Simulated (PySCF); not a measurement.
Si(F)2(H)(NHMe) (CH5F2NSi), SMILES CN[SiH](F)F. Heavy atoms are numbered as in [SiH:1]([F:2])([F:3])[NH:4][CH3:5]. Hydrogens are named by the atom that carries them.

Geometry optimised at PBE0-D3(BJ)/def2-SVP. The structure was generated by enumeration, and PubChem lists no compound with its InChIKey, so it may never have been made. Other conformers were not sampled.

Computed with PBE/def2-TZVP in PySCF.

ESP charges are fitted to the potential on shells at 1.4 to 2.0 van der Waals radii. Atomic charges (e), one atom of each kind:

| atom | meta-Löwdin | ESP fit | Mulliken | Löwdin |
|---|---|---|---|---|
| Si1 (SiH) | 1.31 | 0.66 | 0.66 | -0.08 |
| F2 | -0.48 | -0.27 | -0.28 | 0.02 |
| N4 (NH) | -0.57 | -0.54 | -0.35 | -0.09 |
| C5 (CH3) | -0.24 | -0.21 | -0.27 | -0.36 |
| H on Si1 | -0.13 | -0.06 | -0.05 | -0.04 |
| H on N4 | 0.24 | 0.35 | 0.21 | 0.18 |
| H on C5 | 0.12 | 0.12 | 0.12 | 0.12 |

Computed Mayer and Wiberg (Löwdin basis) orders of the bonds:
| bond | Mayer | Wiberg |
|---|---|---|
| Si1–F2 | 1.15 | 1.73 |
| Si1–F3 | 1.15 | 1.73 |
| Si1–N4 | 1.25 | 1.49 |
| N4–C5 | 0.99 | 1.42 |
